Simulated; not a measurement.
Ca VII, 14 electrons, occupied as [Ne] 3s2 3p2. Method: scalar-relativistic Kohn-Sham, r2SCAN, spin-polarised, spherical densities, finite nucleus; open shells are filled with parallel spins first; meta-GGA in the generalised Kohn-Sham scheme; Fermi nuclear charge, rms radius 3.4776 fm; computed with a radial shooting solver on a logarithmic mesh with Libxc functionals.

Normalised radial functions P(r) = r R(r), r in bohr:

```
   r/bohr * 3s up, o 3p up, + 3d up (the largest magnitude, 1.07, reaches the edge; | marks zero, & curves that meet)
 0.002501                             &*
 0.003154                             & *
 0.003977                             & *
 0.005016                             & *
 0.006326                             &  *
 0.007978                             &   *
  0.01006                             &   *
  0.01279                             &    *
  0.01613                             +o    *
  0.02034                             +o     *
  0.02565                             +o      *
  0.03235                             + o     *
   0.0408                             +  o    *
  0.05145                             +   o   *
  0.06489                             +     &
  0.08183                             |+ *    o
   0.1032                             *+        o
   0.1301                        *    | +         o
   0.1641                   *         |  +          o
   0.2086               *             |   +         o
   0.2631              *              |      +    o
   0.3318                  *          |      o  +
   0.4185                          * o|            +
   0.5278                   o         |        *        +
   0.6656          o                  |                   * +
   0.8394   o                         |                       +  *
    1.059   o                         |                       +  *
    1.335        o                    |                   +*
    1.684                o            |           * +
    2.123                       o     |    *  +
    2.677                           o |* +
    3.377                             &+
```

3s up: eigenvalue -140.21 eV, 2 radial nodes at r = 0.101, 0.445 bohr, <r> = 1.05 bohr, 90 % of the charge inside 1.53 bohr. 3p up: eigenvalue -118.19 eV, 1 radial node at r = 0.413 bohr, <r> = 1.08 bohr, 90 % of the charge inside 1.61 bohr. 3d up (empty): eigenvalue -85.538 eV, 0 radial nodes, <r> = 1.11 bohr, 90 % of the charge inside 1.72 bohr.

The calculation behind this needed 0.16 s (wall time) on one thread (processor not recorded).
